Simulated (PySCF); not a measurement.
## How methods differ on the ionisation energy of Pu⁸²⁺

Pu⁸²⁺ [Ne] 3s2 (1S) → Pu⁸³⁺ [Ne] 3s1 (2S), as a difference of total energies. Calculation: PySCF 2.14, in an even-tempered Gaussian basis (16 s from 31 bohr⁻², ratio 2.5; 13 p from 40 bohr⁻², ratio 2.5; 4 d from 140 bohr⁻², ratio 2.7; 4 f from 220 bohr⁻², ratio 2.7); the spin-free X2C one-electron Hamiltonian (Gaussian nucleus). Correlated levels: outer shells: 1s2 frozen; virtual orbitals above 40 to 60 times the deepest correlated orbital energy dropped. The calculations carry no spin-orbit coupling.

```csv
method,ionisation energy (eV)
UHF,12673.3
MP2 (outer shells),12676.3
SCS-MP2 (outer shells),12676.6
CCSD (outer shells),12676.5
CCSD(T) (outer shells),12676.5
```

Problem. How much does correlation contribute at CCSD(T) (outer shells)?

Solution. 12676.5 − (12673.3) = 3.2 eV, measured against UHF.

Breit and QED terms and the two-electron picture change are absent.

For comparison: 12660 ± 170 eV (theoretical estimate listed by NIST; NIST Atomic Spectra Database, ionization energies).
